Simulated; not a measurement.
Results at the PBE0-D4/def2-TZVP geometry: size of the dipole moment (ωB97M-V/def2-TZVPP) 2.35 D; size of the dipole moment (B3LYP/def2-TZVPP) 2.27 D; HOMO energy (PBE/def2-TZVPP) -5.93 eV.

Question: Which molecule gave them?
A. `[CH3][Ge][O][SiH3]`
B. `OC1(F)[SiH2][SiH2]1`
C. `FCC1(F)C=N1`
D. `[SiH3][GeH]1[CH2][O]1`

Answer: D. The others give `[CH3][Ge][O][SiH3]`: 1.18, 1.11, -5.46; `FCC1(F)C=N1`: 2.01, 2.00, -6.93; `OC1(F)[SiH2][SiH2]1`: 1.83, 1.79, -5.68.

B3LYP here is the variant with VWN-RPA as its local correlation; programs differ in this.

Wall-clock times of runs on species here: PBE0-D4/def2-TZVP vibrational analysis (2 runs), 4.6 to 7.9 min each. They ran on 2 to 4 threads (processor not recorded). Development build of the program.
